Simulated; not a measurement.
The numbers below are computed, except where a source is named.
The nuclear charge of the radon ion Rn2+ is varied continuously with 84 electrons held in [Hg] 6p4. Code: a radial shooting solver on a logarithmic mesh with Libxc functionals. Model: scalar-relativistic Kohn-Sham, PBEsol, spin-unpolarised, spherical densities, finite nucleus; Fermi nuclear charge, rms radius 5.6915 fm. By the Hellmann-Feynman theorem dE/dZ = E(electron-nucleus)/Z, the electronic potential at the nucleus (averaged over a nucleus of fixed radius). The scalar-relativistic energy here is not variational (the density holds large components alone), so the two differ by a part that grows with Z.

[
 {"Z": "85.5", "E (hartree)": "-23195.0928", "E(electron-nucleus)/Z (hartree)": "-679.546", "HOMO": "6p", "e(HOMO) (eV)": "-19.581", "<r> HOMO (bohr)": "2.345"},
 {"Z": "85.6", "E (hartree)": "-23263.8449", "E(electron-nucleus)/Z (hartree)": "-680.814", "HOMO": "6p", "e(HOMO) (eV)": "-20.640", "<r> HOMO (bohr)": "2.323"},
 {"Z": "85.7", "E (hartree)": "-23332.7273", "E(electron-nucleus)/Z (hartree)": "-682.083", "HOMO": "6p", "e(HOMO) (eV)": "-21.712", "<r> HOMO (bohr)": "2.302"},
 {"Z": "85.8", "E (hartree)": "-23401.7401", "E(electron-nucleus)/Z (hartree)": "-683.354", "HOMO": "6p", "e(HOMO) (eV)": "-22.800", "<r> HOMO (bohr)": "2.281"},
 {"Z": "85.9", "E (hartree)": "-23470.8835", "E(electron-nucleus)/Z (hartree)": "-684.625", "HOMO": "6p", "e(HOMO) (eV)": "-23.901", "<r> HOMO (bohr)": "2.260"},
 {"Z": "86", "E (hartree)": "-23540.1576", "E(electron-nucleus)/Z (hartree)": "-685.898", "HOMO": "6p", "e(HOMO) (eV)": "-25.016", "<r> HOMO (bohr)": "2.241"},
 {"Z": "86.1", "E (hartree)": "-23609.5625", "E(electron-nucleus)/Z (hartree)": "-687.172", "HOMO": "6p", "e(HOMO) (eV)": "-26.145", "<r> HOMO (bohr)": "2.222"},
 {"Z": "86.2", "E (hartree)": "-23679.0984", "E(electron-nucleus)/Z (hartree)": "-688.447", "HOMO": "6p", "e(HOMO) (eV)": "-27.287", "<r> HOMO (bohr)": "2.203"},
 {"Z": "86.3", "E (hartree)": "-23748.7654", "E(electron-nucleus)/Z (hartree)": "-689.724", "HOMO": "6p", "e(HOMO) (eV)": "-28.443", "<r> HOMO (bohr)": "2.185"},
 {"Z": "86.4", "E (hartree)": "-23818.5636", "E(electron-nucleus)/Z (hartree)": "-691.001", "HOMO": "6p", "e(HOMO) (eV)": "-29.611", "<r> HOMO (bohr)": "2.167"},
 {"Z": "86.5", "E (hartree)": "-23888.4932", "E(electron-nucleus)/Z (hartree)": "-692.280", "HOMO": "6p", "e(HOMO) (eV)": "-30.793", "<r> HOMO (bohr)": "2.150"},
 {"Z": "86.6", "E (hartree)": "-23958.5543", "E(electron-nucleus)/Z (hartree)": "-693.560", "HOMO": "6p", "e(HOMO) (eV)": "-31.988", "<r> HOMO (bohr)": "2.133"},
 {"Z": "86.7", "E (hartree)": "-24028.7471", "E(electron-nucleus)/Z (hartree)": "-694.841", "HOMO": "6p", "e(HOMO) (eV)": "-33.196", "<r> HOMO (bohr)": "2.117"},
 {"Z": "86.8", "E (hartree)": "-24099.0716", "E(electron-nucleus)/Z (hartree)": "-696.124", "HOMO": "6p", "e(HOMO) (eV)": "-34.417", "<r> HOMO (bohr)": "2.101"},
 {"Z": "86.9", "E (hartree)": "-24169.5280", "E(electron-nucleus)/Z (hartree)": "-697.408", "HOMO": "6p", "e(HOMO) (eV)": "-35.650", "<r> HOMO (bohr)": "2.085"},
 {"Z": "87", "E (hartree)": "-24240.1165", "E(electron-nucleus)/Z (hartree)": "-698.693", "HOMO": "6p", "e(HOMO) (eV)": "-36.895", "<r> HOMO (bohr)": "2.070"}
]

The central difference of E at Z = 86 is -693.395 hartree, to compare with the third column; the second derivative is -13.1 hartree.

Timing: 16 timed runs behind this needed 0.16 to 0.17 s of wall time each (median 0.16 s), on one thread (processor not recorded).
